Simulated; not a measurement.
The numbers below are computed, except where a source is named.
The berkelium ion Bk49+, configuration [Kr] 4d10 4f2.

Code: a radial shooting solver on a logarithmic mesh with Libxc functionals. Model: scalar-relativistic Kohn-Sham, LB94 model potential, spin-polarised, spherical densities, finite nucleus; open shells are filled with parallel spins first (spin-orbit coupling, left out, can overturn this in heavy ions); Fermi nuclear charge, rms radius 5.82 fm (estimated from 0.836 A^(1/3) + 0.57 fm).

Energy parts (eV):
kinetic: 1006404.11
electron-nucleus: -2005842.22
Hartree: 182491.40
(The LB94 potential has no energy functional, so no total or exchange-correlation energy is given.)

Orbitals (lengths in bohr, moments of r in powers of bohr; <r^-3> diverges for s and p1/2):
[
 {"orbital": "1s down", "occ.": "1", "eigenvalue (eV)": "-134791.0", "<r^-3>": "-"},
 {"orbital": "1s up", "occ.": "1", "eigenvalue (eV)": "-134791.0", "<r^-3>": "-"},
 {"orbital": "2s down", "occ.": "1", "eigenvalue (eV)": "-27637.10", "<r^-3>": "-"},
 {"orbital": "2s up", "occ.": "1", "eigenvalue (eV)": "-27636.97", "<r^-3>": "-"},
 {"orbital": "2p down", "occ.": "3", "eigenvalue (eV)": "-22955.60", "<r^-3>": "60050"},
 {"orbital": "2p up", "occ.": "3", "eigenvalue (eV)": "-22955.48", "<r^-3>": "60050"},
 {"orbital": "3s up", "occ.": "1", "eigenvalue (eV)": "-8809.241", "<r^-3>": "-"},
 {"orbital": "3s down", "occ.": "1", "eigenvalue (eV)": "-8808.894", "<r^-3>": "-"},
 {"orbital": "3p up", "occ.": "3", "eigenvalue (eV)": "-7519.964", "<r^-3>": "15100"},
 {"orbital": "3p down", "occ.": "3", "eigenvalue (eV)": "-7519.319", "<r^-3>": "15110"},
 {"orbital": "3d up", "occ.": "5", "eigenvalue (eV)": "-6501.271", "<r^-3>": "1593"},
 {"orbital": "3d down", "occ.": "5", "eigenvalue (eV)": "-6500.914", "<r^-3>": "1594"},
 {"orbital": "4s up", "occ.": "1", "eigenvalue (eV)": "-3802.767", "<r^-3>": "-"},
 {"orbital": "4s down", "occ.": "1", "eigenvalue (eV)": "-3797.579", "<r^-3>": "-"},
 {"orbital": "4p up", "occ.": "3", "eigenvalue (eV)": "-3351.449", "<r^-3>": "4730"},
 {"orbital": "4p down", "occ.": "3", "eigenvalue (eV)": "-3346.643", "<r^-3>": "4721"},
 {"orbital": "4d up", "occ.": "5", "eigenvalue (eV)": "-2952.669", "<r^-3>": "487.5"},
 {"orbital": "4d down", "occ.": "5", "eigenvalue (eV)": "-2947.928", "<r^-3>": "486.6"},
 {"orbital": "4f up", "occ.": "2", "eigenvalue (eV)": "-2588.498", "<r^-3>": "121.7"},
 {"orbital": "4f down", "occ.": "0", "eigenvalue (eV)": "-2583.920", "<r^-3>": "121.8"}
]

The highest occupied level is 4f up at -2588.5 eV. The density falls to 0.001 e/bohr^3 at r = 0.87 bohr. Summed over all electrons, <r^2> = 2.371 bohr^2, which gives a Langevin (diamagnetic) susceptibility term of -1.88 x 10^-6 cm^3/mol.

Timing: the calculation behind this took 0.26 s (wall time) on one thread (processor not recorded).
